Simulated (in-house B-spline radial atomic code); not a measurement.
Ionisation energies along the 87-electron series, configuration [Rn] 7s1, as differences of self-consistent energies. Dirac energy differences include first-order Breit, QED and recoil terms. NIST's values go from ground level to ground level; the uncertainty of those that are theory runs from under 0.1 % in few-electron ions to several per cent in heavy many-electron ones. Computed with an all-electron radial atomic-structure program (B-spline basis): Dirac-Hartree-Fock, average of the configuration, finite nuclei.

```json
{"ion": "Fr", "configuration after": "[Xe] 4f14 5d10 6s2 6p6", "ionisation energy (eV)": "3.582", "IE/(q+1)² (eV)": "3.5819", "-ε less Coulomb ΔSCF (eV)": "0.023296", "Breit and QED recoil part (eV)": "-0.0059911", "tabulated value (eV)": "4.072741", "tabulated kind": "measured", "computed minus tabulated (eV)": "-0.491"}
{"ion": "Ra+", "configuration after": "[Xe] 4f14 5d10 6s2 6p6", "ionisation energy (eV)": "9.436", "IE/(q+1)² (eV)": "2.359", "-ε less Coulomb ΔSCF (eV)": "0.043513", "Breit and QED recoil part (eV)": "-0.01413", "tabulated value (eV)": "10.14718", "tabulated kind": "measured", "computed minus tabulated (eV)": "-0.711"}
{"ion": "Ac2+", "configuration after": "[Xe] 4f14 5d10 6s2 6p6", "ionisation energy (eV)": "16.598", "IE/(q+1)² (eV)": "1.8442", "-ε less Coulomb ΔSCF (eV)": "0.056208", "Breit and QED recoil part (eV)": "-0.023635", "tabulated value (eV)": "17.436", "tabulated kind": "semi-empirical", "computed minus tabulated (eV)": "-0.838"}
```

Question: How far is this level of theory from the measured and semi-empirical values?

Answer: Over those 3 rows the differences run from -0.838 to -0.491 eV (mean absolute value 0.68 eV). The calculation leaves out correlation and, in open shells, the multiplet splittings that an average leaves out.

Run times: 6 timed runs behind this took 1.7 to 2.1 s of wall time each (median 1.9 s), on one thread (processor not recorded).
